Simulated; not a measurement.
Reactions of BrH3OSn, SMILES `[OH][SnH2][Br]`.

Calculated with an electronic-structure code (gas phase, PBE0-D4/def2-TZVP geometries, no zero-point term in ΔE). CCSD(T)/CBS adds triple-zeta CCSD(T) − MP2 to the extrapolated MP2 energy (def2 sets, frozen cores). This one scheme is used for every species. def2 core potentials past Kr. For Br, Se, Sn outer-core shells are correlated without core-valence functions, which leaves a few kJ/mol of doubt a bond. Scalar relativity is left out up to krypton. Each species was taken in one conformer, which may not be the lowest.

Task: Order these by ΔE at CCSD(T)/CBS, lowest first. (Estimate.)
A. `[OH][SnH2][Br]` + CH₃OH → `C[O][SnH2][OH]` + HBr
B. `[OH][SnH2][Br]` + NH₃ → `[NH2][SnH2][OH]` + HBr
C. `[OH][SnH2][Br]` + H₂Se → `[OH][SnH2][SeH]` + HBr

Result: C (+0.27 eV), A (+0.93 eV), B (+1.21 eV).

Largest T1 diagnostic: 0.014, for `C[O][SnH2][OH]`.

Wall times of runs on species here: PBE0-D4/def2-TZVP vibrational analysis (7 runs), 3.5 s to 2.2 min each. They ran on 2 threads of AMD EPYC 7R13 or Arm Neoverse V1 (where recorded). Some shared hosts; development build.
